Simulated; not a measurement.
Reactions of GeH₄O₂Si (`[OH][Ge][O][SiH3]`).

Isolated molecules relaxed with PBE0-D4/def2-TZVP; ΔE leaves out vibrations. CCSD(T)/CBS is the MP2 limit (def2-TZVPP, def2-QZVPP) plus CCSD(T) − MP2 in def2-TZVPP, frozen cores. This one scheme is used for every species. DFT in def2-TZVPP. def2 core potentials past Kr. For Ge, In, Se outer-core shells are correlated without core-valence functions, which leaves a few kJ/mol of doubt a bond. Scalar relativity is left out up to krypton. One conformer a species, not always the lowest.

```csv
reaction,CCSD(T)/CBS(def2) (kJ/mol)
`[OH][Ge][O][SiH3]` + `[OH][In]([SH])[O][SiH3]` → `[SiH3][O][In]([SH])[O][SiH3]` + `[OH][Ge][OH]`,?
`[OH][Ge][O][SiH3]` + CH₃SH → `C[S][Ge][OH]` + silanol,10
`[OH][Ge][O][SiH3]` → `O[SiH]1[O][GeH2]1`,78
`[OH][Ge][O][SiH3]` + `ClC[SiH2][SeH]` → `[SiH3][O][Ge][Cl]` + `OC[SiH2][SeH]`,9
`[OH][Ge][O][SiH3]` + CH₄ → `[CH3][Ge][O][SiH3]` + H₂O,?
`[OH][Ge][O][SiH3]` + `NC(O)(F)F` → `NC(F)(F)O[SiH3]` + `[OH][Ge][OH]`,23
`[OH][Ge][O][SiH3]` + HCl → `[SiH3][O][Ge][Cl]` + H₂O,?
`[OH][Ge][O][SiH3]` + NH₃ → `[NH2][Ge][OH]` + silanol,48
`[OH][Ge][O][SiH3]` + HCl → `[OH][Ge][Cl]` + silanol,-23
`[OH][Ge][O][SiH3]` + H₂S → `[OH][Ge][SH]` + silanol,11
```

**Question.** Fill in the missing values. (An estimate is asked.)

**Answer.** The program gave: `[OH][Ge][O][SiH3]` + `[OH][In]([SH])[O][SiH3]` → `[SiH3][O][In]([SH])[O][SiH3]` + `[OH][Ge][OH]`: +5.5 kJ/mol; `[OH][Ge][O][SiH3]` + CH₄ → `[CH3][Ge][O][SiH3]` + H₂O: +118.3 kJ/mol; `[OH][Ge][O][SiH3]` + HCl → `[SiH3][O][Ge][Cl]` + H₂O: -38.0 kJ/mol.

Largest T1 diagnostic: 0.016, for `[OH][In]([SH])[O][SiH3]`.

Wall times of runs on species here (2 to 13 atoms): PBE0-D4/def2-TZVPP single point (22 runs), 0.2 to 9.5 s each on 2 to 4 threads, plus one NVIDIA H100 GPU for one of the runs; PBE0-D4/def2-TZVP vibrational analysis (17 runs), 0.8 s to 7.9 min each on 2 to 4 threads. They ran on various AMD EPYC, Arm Neoverse and Intel Xeon processors (where recorded). Some hosts and some GPUs were shared, and the program was a development build.
